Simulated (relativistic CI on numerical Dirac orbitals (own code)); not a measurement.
## What each ingredient does to the levels of Pa¹⁸⁺

Base calculation: Dirac-Coulomb-Breit CI, orbitals from a KLI potential per configuration, model QED (radiative potential, 1s self-energy scaled to tabulated hydrogen-like ionisation energies), unscaled Slater integrals.

Configurations in the expansion (outside the closed core [Kr] 4d10 4f14): 5s²5p⁶5d⁵, 5s²5p⁶5d⁴5f, 5s²5p⁵5d⁶, 5s²5p⁶5d⁴6s, 5s²5p⁶5d⁴5g, 5s5p⁶5d⁶, 5s²5p⁶5d⁴6p, 5s²5p⁵5d⁵5f, 5s²5p⁶5d³5f6s, 5s²5p⁶5d³6s6p, 5s²5p⁶5d⁴6d, 5s²5p⁵5d⁵5g, 5s5p⁶5d⁵5f, 5s²5p⁶5d⁴7s, 5s²5p⁶5d³6s², 5s²5p⁶5d²5f6s², 5s²5p⁶5d²5g6s², 5s²5p⁶5d²6s²6p, 5p⁶5d⁷, 5p⁵5d⁸, 5s²5p⁶5d³6p², 5s²5p⁶5d²5f6p², 5s²5p⁶5d²6s6p², 5s²5p⁶5d²5g6p², 5s²5p⁶5d²6p³. Double excitations out of closed p, d and f shells are left out; levels of such configurations are missing from the list, as are those of other unlisted configurations, and high levels can miss mixing partners. These lack a partner that the ground configuration has and come out too high: 5s²5p⁵5d⁵5f, 5s²5p⁵5d⁵5g.

The lowest level and the first level of each name with at least 55 % of one term (blank where a level has no safe partner in the second run):

| Level | Base (cm⁻¹) | Shift (cm⁻¹) |
| --- | --- | --- |
| 5s²5p⁶5d⁵ ⁴P5/2 | 0 | 0 |
| 5s²5p⁶5d⁵ ⁴D1/2 | 144125 | +1688 |
| 5s²5p⁶5d⁵ ²I13/2 | 144801 | +4478 |
| 5s²5p⁶5d⁵ ²G7/2 | 164740 | +3504 |
| 5s²5p⁶5d⁵ ⁴F5/2 | 169420 | +111 |
| 5s²5p⁶5d⁵ ²G9/2 | 195005 | +2285 |
| 5s²5p⁶5d⁵ ²P3/2 | 222536 | +2371 |
| 5s²5p⁶5d⁵ ²H11/2 | 225691 | +1672 |
| 5s²5p⁶5d⁵ ²P1/2 | 269123 | +2473 |
| 5s²5p⁶5d⁴6s ⁶D3/2 | 832450 |  |
| 5s²5p⁶5d⁴6s ⁶D5/2 | 854746 |  |
| 5s²5p⁵5d⁶ ⁶F°9/2 | 879020 |  |
| 5s²5p⁵5d⁶ ⁴H°13/2 | 894229 |  |

At this charge energies of transitions that change n are usually good to better than 1 %, and those within a shell (Δn = 0) to a few per cent. Terms inside the open d or f shell come out 10 to 20 % too wide with unscaled integrals.

Q: One thing was changed in a second run, which moved the levels as shown. Which?
A. Breit term removed
B. only the first configuration
C. QED terms removed
D. valence Slater integrals scaled by 0.9

A: B. Only the first configuration. With fewer configurations the levels that remain lose their mixing partners.

LS names give the leading component of a level, which can be under half, so a name can repeat, a term be missing and a line seem to break the LS rules.

Of two timed runs behind this, the shorter needed 0.07 s of wall time and the longer 13 s, on one thread of Intel Xeon 6975P-C (Granite Rapids). The hosts were shared, so the times are rough.
